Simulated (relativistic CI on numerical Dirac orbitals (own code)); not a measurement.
**Sensitivity of the levels of Sg⁵⁷⁺ to α and to the nuclear radius**

These numbers are calculated, not measured: Dirac-Coulomb-Breit CI, orbitals from a KLI potential per configuration, derivatives by finite differences, unscaled Slater integrals, QED left out (own radial code, finite nucleus).

Configurations in the expansion (outside the closed core [Ar] 3d10 4p6): 4s2 4d10 4f3, 4s2 4d10 4f2 5s, 4s2 4d10 4f2 5p, 4s2 4d10 4f 5s2, 4s 4d10 4f4, 4s2 4d10 4f 5s 5p, 4s2 4d10 4f2 5d, 4s2 4d9 4f2 5s2. Levels of other configurations are missing.

With x = (α/α₀)² − 1 an excitation energy changes as ω = ω₀ + qx; K = 2q/ω₀ is the relative enhancement. Terms are leading LS components, so labels can repeat. The field-shift factor is F = δν/δ⟨r²⟩ for the transition from the lowest level.

Lowest level 4s2 4d10 4f3 4I°_9/2.

```tsv
Level	ω₀ (cm⁻¹)	q (cm⁻¹)	K	F (GHz/fm²)
4s2 4d10 4f3 2D°_3/2	81324	4066	0.1	4.42
4s2 4d10 4f3 4G°_5/2	132409	9096	0.137	8.1
4s2 4d10 4f3 4I°_11/2	245083	246900	2.01	60.7
4s2 4d10 4f3 2G°_9/2	285751	243500	1.7	62
4s2 4d10 4f3 2K°_13/2	313305	249600	1.59	64.9
4s2 4d10 4f3 4F°_5/2	318172	249800	1.57	64.6
4s2 4d10 4f3 4S°_3/2	320655	251000	1.57	64.8
4s2 4d10 4f3 2G°_7/2	320875	247600	1.54	64.4
4s2 4d10 4f3 2L°_15/2	349400	245400	1.4	66.1
4s2 4d10 4f3 4G°_7/2	359165	255800	1.42	67.8
4s2 4d10 4f3 4D°_1/2	381719	249200	1.31	67.7
4s2 4d10 4f3 4D°_5/2	381789	247500	1.3	67.1
4s2 4d10 4f3 2I°_11/2	382784	246100	1.29	67.4
4s2 4d10 4f3 4D°_3/2	382841	247600	1.29	67.3
4s2 4d10 4f3 2H°_9/2	415142	261600	1.26	72
4s2 4d10 4f3 4I°_13/2	521072	485600	1.86	121
4s2 4d10 4f3 4D°_7/2	535246	293000	1.09	83.9
4s2 4d10 4f3 2H°_9/2	563879	491900	1.74	124
4s2 4d10 4f3 4I°_15/2	572480	492200	1.72	126
4s2 4d10 4f3 2H°_11/2	575238	490100	1.7	125
4s2 4d10 4f3 4F°_7/2	579506	487900	1.68	124
4s2 4d10 4f3 4S°_3/2	589839	495800	1.68	126
4s2 4d10 4f3 2D°_5/2	613668	496800	1.62	128
```

At this charge energies of transitions that change n are usually good to better than 1 %, and those within a shell (Δn = 0) to a few per cent.
